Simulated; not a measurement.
## Molecular dynamics of FHISi, charge +1

The input (input.yaml):

```yaml
crystal:
  periodic: [false, false, false]
  atoms:
    - { symbol: F, position_ang: [-1.287759, -0.302496, 0.966663] }
    - { symbol: Si, position_ang: [-0.132964, 0.075238, -0.065997] }
    - { symbol: I, position_ang: [2.026018, -0.691915, 0.296182] }
    - { symbol: H, position_ang: [-0.605305, 0.919172, -1.196849] }
total_charge: 1
basis:
  gaussian: { orbitals: def2-SVP }
hamiltonian:
  xc: pbe
  dispersion: d4
md:
  timestep: 0.25
  n_steps: 100
  ensemble: nvt_langevin
  temperature: 700.0
  initial_velocities: maxwell_boltzmann
  seed: 717346
  friction: 0.01
scf:
  lower_state_search: "off"
```

Launched with:

```bash
$ dft run input.yaml --threads 1 --pin off --max-ram 2048MiB --backend cpu --events-out ev --progress --plain --runs-dir out
```

It starts from a relaxed structure.

Output, in part (one step line in 2, the closing report, with atoms numbered from 0):

```
md step     0: t =     0.00 fs  T =   525.0 K  F+E_penalty+E_count = -18693.37063729 eV  E_kin = 0.271446 eV  (16 SCF iters)
md step     2: t =     0.50 fs  T =   484.1 K  F+E_penalty+E_count = -18693.36958419 eV  E_kin = 0.250320 eV  (21 SCF iters)
md step     4: t =     1.00 fs  T =   470.7 K  F+E_penalty+E_count = -18693.36629708 eV  E_kin = 0.243363 eV  (21 SCF iters)
md step     6: t =     1.50 fs  T =   423.9 K  F+E_penalty+E_count = -18693.36154185 eV  E_kin = 0.219184 eV  (21 SCF iters)
md step     8: t =     2.00 fs  T =   412.1 K  F+E_penalty+E_count = -18693.35636441 eV  E_kin = 0.213070 eV  (21 SCF iters)
md step    10: t =     2.50 fs  T =   425.5 K  F+E_penalty+E_count = -18693.35166084 eV  E_kin = 0.220026 eV  (13 SCF iters)
md step    12: t =     3.00 fs  T =   459.6 K  F+E_penalty+E_count = -18693.34690185 eV  E_kin = 0.237623 eV  (21 SCF iters)
md step    14: t =     3.50 fs  T =   429.5 K  F+E_penalty+E_count = -18693.34075449 eV  E_kin = 0.222068 eV  (13 SCF iters)
md step    16: t =     4.00 fs  T =   432.1 K  F+E_penalty+E_count = -18693.33450977 eV  E_kin = 0.223394 eV  (13 SCF iters)
md step    18: t =     4.50 fs  T =   471.3 K  F+E_penalty+E_count = -18693.32917722 eV  E_kin = 0.243692 eV  (13 SCF iters)
md step    20: t =     5.00 fs  T =   486.9 K  F+E_penalty+E_count = -18693.32532408 eV  E_kin = 0.251752 eV  (13 SCF iters)
md step    22: t =     5.50 fs  T =   520.1 K  F+E_penalty+E_count = -18693.32171326 eV  E_kin = 0.268923 eV  (13 SCF iters)
md step    24: t =     6.00 fs  T =   562.3 K  F+E_penalty+E_count = -18693.31800615 eV  E_kin = 0.290747 eV  (13 SCF iters)
md step    26: t =     6.50 fs  T =   509.6 K  F+E_penalty+E_count = -18693.31479025 eV  E_kin = 0.263480 eV  (13 SCF iters)
md step    28: t =     7.00 fs  T =   521.0 K  F+E_penalty+E_count = -18693.31207321 eV  E_kin = 0.269356 eV  (21 SCF iters)
md step    30: t =     7.50 fs  T =   466.5 K  F+E_penalty+E_count = -18693.30781118 eV  E_kin = 0.241194 eV  (14 SCF iters)
md step    32: t =     8.00 fs  T =   448.7 K  F+E_penalty+E_count = -18693.30256790 eV  E_kin = 0.232011 eV  (22 SCF iters)
md step    34: t =     8.50 fs  T =   515.7 K  F+E_penalty+E_count = -18693.29544419 eV  E_kin = 0.266637 eV  (22 SCF iters)
md step    36: t =     9.00 fs  T =   434.4 K  F+E_penalty+E_count = -18693.28643143 eV  E_kin = 0.224608 eV  (14 SCF iters)
md step    38: t =     9.50 fs  T =   411.8 K  F+E_penalty+E_count = -18693.27674633 eV  E_kin = 0.212919 eV  (14 SCF iters)
md step    40: t =    10.00 fs  T =   356.3 K  F+E_penalty+E_count = -18693.26744668 eV  E_kin = 0.184234 eV  (14 SCF iters)
md step    42: t =    10.50 fs  T =   380.1 K  F+E_penalty+E_count = -18693.25827880 eV  E_kin = 0.196548 eV  (14 SCF iters)
md step    44: t =    11.00 fs  T =   342.4 K  F+E_penalty+E_count = -18693.24856421 eV  E_kin = 0.177026 eV  (14 SCF iters)
md step    46: t =    11.50 fs  T =   321.3 K  F+E_penalty+E_count = -18693.23952271 eV  E_kin = 0.166117 eV  (13 SCF iters)
md step    48: t =    12.00 fs  T =   321.0 K  F+E_penalty+E_count = -18693.23193701 eV  E_kin = 0.165987 eV  (13 SCF iters)
md step    50: t =    12.50 fs  T =   338.0 K  F+E_penalty+E_count = -18693.22482981 eV  E_kin = 0.174771 eV  (13 SCF iters)
md step    52: t =    13.00 fs  T =   312.7 K  F+E_penalty+E_count = -18693.21952248 eV  E_kin = 0.161689 eV  (12 SCF iters)
md step    54: t =    13.50 fs  T =   342.1 K  F+E_penalty+E_count = -18693.21597261 eV  E_kin = 0.176899 eV  (12 SCF iters)
md step    56: t =    14.00 fs  T =   346.2 K  F+E_penalty+E_count = -18693.21547716 eV  E_kin = 0.179004 eV  (14 SCF iters)
md step    58: t =    14.50 fs  T =   369.2 K  F+E_penalty+E_count = -18693.21672593 eV  E_kin = 0.190866 eV  (22 SCF iters)
md step    60: t =    15.00 fs  T =   395.7 K  F+E_penalty+E_count = -18693.21730029 eV  E_kin = 0.204571 eV  (22 SCF iters)
md step    62: t =    15.50 fs  T =   413.8 K  F+E_penalty+E_count = -18693.21667784 eV  E_kin = 0.213950 eV  (22 SCF iters)
md step    64: t =    16.00 fs  T =   370.4 K  F+E_penalty+E_count = -18693.21366112 eV  E_kin = 0.191491 eV  (22 SCF iters)
md step    66: t =    16.50 fs  T =   395.2 K  F+E_penalty+E_count = -18693.20733480 eV  E_kin = 0.204358 eV  (22 SCF iters)
md step    68: t =    17.00 fs  T =   435.6 K  F+E_penalty+E_count = -18693.19756987 eV  E_kin = 0.225244 eV  (22 SCF iters)
md step    70: t =    17.50 fs  T =   440.0 K  F+E_penalty+E_count = -18693.18550437 eV  E_kin = 0.227497 eV  (22 SCF iters)
md step    72: t =    18.00 fs  T =   436.7 K  F+E_penalty+E_count = -18693.17319002 eV  E_kin = 0.225804 eV  (14 SCF iters)
md step    74: t =    18.50 fs  T =   446.2 K  F+E_penalty+E_count = -18693.16219375 eV  E_kin = 0.230708 eV  (14 SCF iters)
md step    76: t =    19.00 fs  T =   359.3 K  F+E_penalty+E_count = -18693.15365906 eV  E_kin = 0.185767 eV  (13 SCF iters)
md step    78: t =    19.50 fs  T =   358.4 K  F+E_penalty+E_count = -18693.15459450 eV  E_kin = 0.185325 eV  (13 SCF iters)
md step    80: t =    20.00 fs  T =   396.6 K  F+E_penalty+E_count = -18693.16373077 eV  E_kin = 0.205054 eV  (13 SCF iters)
md step    82: t =    20.50 fs  T =   426.7 K  F+E_penalty+E_count = -18693.17646626 eV  E_kin = 0.220602 eV  (14 SCF iters)
md step    84: t =    21.00 fs  T =   448.7 K  F+E_penalty+E_count = -18693.18991739 eV  E_kin = 0.231985 eV  (22 SCF iters)
md step    86: t =    21.50 fs  T =   479.2 K  F+E_penalty+E_count = -18693.20203592 eV  E_kin = 0.247770 eV  (22 SCF iters)
md step    88: t =    22.00 fs  T =   487.9 K  F+E_penalty+E_count = -18693.21110776 eV  E_kin = 0.252246 eV  (22 SCF iters)
md step    90: t =    22.50 fs  T =   507.1 K  F+E_penalty+E_count = -18693.21695464 eV  E_kin = 0.262188 eV  (22 SCF iters)
md step    92: t =    23.00 fs  T =   454.0 K  F+E_penalty+E_count = -18693.21909093 eV  E_kin = 0.234734 eV  (22 SCF iters)
md step    94: t =    23.50 fs  T =   472.6 K  F+E_penalty+E_count = -18693.21847826 eV  E_kin = 0.244376 eV  (22 SCF iters)
md step    96: t =    24.00 fs  T =   502.0 K  F+E_penalty+E_count = -18693.21577355 eV  E_kin = 0.259536 eV  (22 SCF iters)
md step    98: t =    24.50 fs  T =   424.0 K  F+E_penalty+E_count = -18693.21165630 eV  E_kin = 0.219223 eV  (14 SCF iters)
md step   100: t =    25.00 fs  T =   368.2 K  F+E_penalty+E_count = -18693.20802825 eV  E_kin = 0.190400 eV  (13 SCF iters)
Total energy: -18693.20805369 eV, -686.9627252617 hartree
Atom 0 at    -1.311057    -0.433397     0.815109 Å, force     0.294328     0.350522    -0.639075 eV/Å
Atom 1 at    -0.181289     0.142445    -0.184929 Å, force     0.790096    -0.161071     0.583627 eV/Å
Atom 2 at     2.042958    -0.692013     0.337364 Å, force    -1.272772     0.533158    -0.473041 eV/Å
Atom 3 at    -0.611827     1.248846    -1.179187 Å, force     0.188347    -0.722608     0.528488 eV/Å
Dipole moment:    -0.555666     0.493675    -0.495039 e Å
```

All steps were run. The mean temperature of the second half is 41 % below the set value. A run of 0.025 ps of so small a system gives no equilibrium averages. Limits of this set-up: the dipole of an ion depends on the origin.

The same pairs are bonded in the first frame and the last. Pairs count as bonded within 1.25 times the sum of covalent radii (0.12 Å more for H–H).

Last frame:

```xyz
4
Properties=species:S:1:pos:R:3
F -1.311 -0.433 0.815
Si -0.181 0.142 -0.185
I 2.043 -0.692 0.337
H -0.612 1.249 -1.179
```

The run took 87 s on 1 CPU thread of a shared host.
